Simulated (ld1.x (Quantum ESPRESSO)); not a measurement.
## What one change does to a pseudopotential (Np (Z = 93), ultrasoft)

* Element: neptunium (Np)
* Generator: ld1.x (Quantum ESPRESSO) 7.5
* Type: ultrasoft
* Functional: PBE
* Relativity: scalar-relativistic
* Frozen core: [Xe] 4f14 5d10
* Valence charge: 15
* Reference configuration: 5f4 6s2 6p6 6d1 7s2 7p0
* Partial waves: 6s (bound): rcut 1.80, rcutus 2.50 bohr; 7s (bound): rcut 1.80, rcutus 2.50 bohr; 6p (bound): rcut 2.30, rcutus 2.85 bohr; 7p (bound, empty): rcut 2.30, rcutus 2.85 bohr; 6d (bound): rcut 2.45, rcutus 3.00 bohr; 6d channel at 3.45 Ry: rcut 2.45, rcutus 3.00 bohr; 5f (bound): rcut 1.05, rcutus 1.15 bohr; 5f channel at 0.8 Ry: rcut 1.05, rcutus 1.15 bohr
* Local potential: all-electron potential smoothed inside 2.80 bohr (lloc = -2)
* Core correction: Bessel-smoothed model core, default radius (core density twice the valence density)
* Augmentation charge: PSQ, radius 0.95 bohr

All-electron outer shells of the reference configuration (PBE, scalar-relativistic, ld1.x):

| shell | level (eV) | outermost node (bohr) | outermost maximum (bohr) |
| --- | --- | --- | --- |
| 5p | -217.36 | 0.40 | 0.69 |
| 5d | -104.66 | 0.42 | 0.78 |
| 6s | -49.96 | 0.76 | 1.32 |
| 6p | -23.99 | 0.87 | 1.58 |
| 7s | -4.30 | 1.71 | 3.42 |
| 5f | -4.27 | 0.43 | 1.02 |
| 6d | -2.26 | 1.05 | 2.35 |
| 7p | -1.14 | 2.17 | 4.92 |

Change: waves 6p (bound): rcut 1.80, rcutus 1.90 bohr; 7p (bound): rcut 1.80, rcutus 1.90 bohr.

Cutoffs: the cutoffs (Ry, on a coarse ladder) from which the occupation-weighted sum of valence levels, in a spherical-Bessel basis at the reference potential, stays within 10 and 1 mRy of its value at 400 Ry; they do not see the model core or the augmentation charge, which bear on the density cutoff. Errors are all-electron minus pseudo energies relative to the spin-unpolarised reference configuration.

Question: Predict the effect on cutoff, ghosts and configuration errors.

Answer: The potential gets neither clearly harder nor softer (100 Ry and 180 Ry → 100 Ry and 180 Ry); the f channel sets the loose cutoff, while the largest relative change is in p, which becomes harder; of the 7 tests that both files solve, the error grows in 0 and shrinks in 1 by more than 15 % and 0.3 meV (median size 7.3 → 7.4 meV); the range in which the p phases agree widens (upper end 3.8 → at the end of the scan); neither file shows a bound ghost.

```tsv
quantity	base	changed
cutoff, loose	100 Ry	100 Ry
cutoff, tight	180 Ry	180 Ry
loose cutoff by channel (10 mRy a level)	s 12 Ry, p 8 Ry, d 8 Ry, f 90 Ry	s 12 Ry, p 15 Ry, d 8 Ry, f 90 Ry
bound ghosts	none	none
error for 5f4 6s2 6p6 6d1 7s1 7p0, meV [ΔE 6.82 eV]	-4.6	-4.6
error for 5f4 6s2 6p6 6d1 7s0 7p0, meV [ΔE 19.07 eV]	-15	-15
error for 5f4 6s2 6p6 6d0 7s0 7p0, meV [ΔE 37.42 eV]	-31	-31
error for 5f4 6s2 6p6 6d1 7s0 7p1, meV [ΔE 10.94 eV]	-9.5	-9.9
error for 5f4 6s2 6p6 6d1 7s0 7p2, meV [ΔE 6.76 eV]	-7.3	-7.4
error for 5f4 6s2 6p6 6d1 7s1.5 7p0, meV [ΔE 2.77 eV]	-1.8	-1.8
error for 5f3 6s2 6p6 6d1 7s2 7p0, meV [ΔE 9.60 eV]	-5.5	+2.3
s: phases at 3.23 bohr within 0.05 rad from the reference energy up to (Ry; the scan ends near 5)	4.6	4.6
p: phases at 3.23 bohr within 0.05 rad from the reference energy up to (Ry; the scan ends near 5)	3.8	to the end of the scan
d: phases at 3.23 bohr within 0.05 rad from the reference energy up to (Ry; the scan ends near 5)	to the end of the scan	to the end of the scan
f: phases at 3.23 bohr within 0.05 rad from the reference energy up to (Ry; the scan ends near 5)	to the end of the scan	to the end of the scan
lowest overlap eigenvalue by channel	s 0.07, p 0.08, d 0.86, f 1.00	s 0.07, p 0.56, d 0.86, f 1.00
```

Of two timed runs behind this, the shorter took 2.5 s of wall time and the longer 3.7 s, on one thread (processor not recorded).
